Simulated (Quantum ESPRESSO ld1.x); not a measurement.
Rn IV, configuration [Hg] 6p2.5 5f0.5 (fractional occupations, a model configuration).

Calculated with ld1.x of Quantum ESPRESSO 7.5: Dirac Kohn-Sham, revPBE, spin-unpolarised, spherical densities, point nucleus; open shells are shared between the two j in proportion to 2j + 1.

Energy parts (eV):
part                    energy
total                  -642709
kinetic                 762999
electron-nucleus      -1636275
Hartree                 242101
exchange-correlation    -11533

Orbitals (lengths in bohr, moments of r in powers of bohr; <r^-3> diverges for s and p1/2):
orbital	occ.	eigenvalue (eV)	<r^2>	<r^-3>	<r>
1s1/2	2	-98490.2	0.0003148	-	0.01503
2s1/2	2	-17942.7	0.004692	-	0.06249
2p1/2	2	-17258.6	0.003277	-	0.05102
2p3/2	4	-14507.0	0.004452	27700	0.06045
3s1/2	2	-4423.62	0.03035	-	0.1625
3p1/2	2	-4114.59	0.02747	-	0.1532
3p3/2	4	-3492.19	0.03371	6674	0.1703
3d3/2	4	-2993.07	0.02553	1178	0.1475
3d5/2	6	-2862.82	0.02721	940.5	0.1526
4s1/2	2	-1078.74	0.1435	-	0.3563
4p1/2	2	-942.735	0.1446	-	0.3563
4p3/2	4	-786.298	0.1741	1689	0.3915
4d3/2	4	-566.944	0.1776	274.6	0.3923
4d5/2	6	-537.809	0.1875	213.8	0.4033
4f5/2	6	-251.510	0.1936	49.66	0.4043
4f7/2	8	-244.468	0.1991	46.84	0.4101
5s1/2	2	-232.434	0.6622	-	0.7693
5p1/2	2	-183.230	0.7399	-	0.8112
5p3/2	4	-150.526	0.9000	350.0	0.8947
5d3/2	4	-80.0592	1.262	42.92	1.051
5d5/2	6	-75.5978	1.343	32.84	1.084
5f5/2	0.214286	-14.9766	7.249	1.426	2.433
5f7/2	0.285714	-14.7934	7.516	1.307	2.480
6s1/2	2	-51.0223	3.515	-	1.775
6p1/2	0.833333	-38.3008	4.514	-	2.008
6p3/2	1.66667	-33.4466	5.509	51.64	2.220
6d3/2	0	-18.7841	10.62	4.448	3.071
6d5/2	0	-18.3191	11.16	3.474	3.150
6f5/2	0	-8.0237	41.01	0.4339	5.964
6f7/2	0	-7.9660	41.62	0.4113	6.006
7s1/2	0	-18.5372	16.50	-	3.858
7p1/2	0	-15.0231	21.53	-	4.406
7p3/2	0	-13.8898	24.74	12.60	4.724

The highest occupied level is 5f7/2 at -14.793 eV. The configuration is held as typed, so some empty levels lie below it. Summed over all electrons, <r^2> = 49.60 bohr^2, which gives a Langevin (diamagnetic) susceptibility term of -39.3 x 10^-6 cm^3/mol.

The calculation behind this took 1.2 s of wall time on one thread of Intel Xeon at 2.6 GHz. The host was shared, so the time is rough.
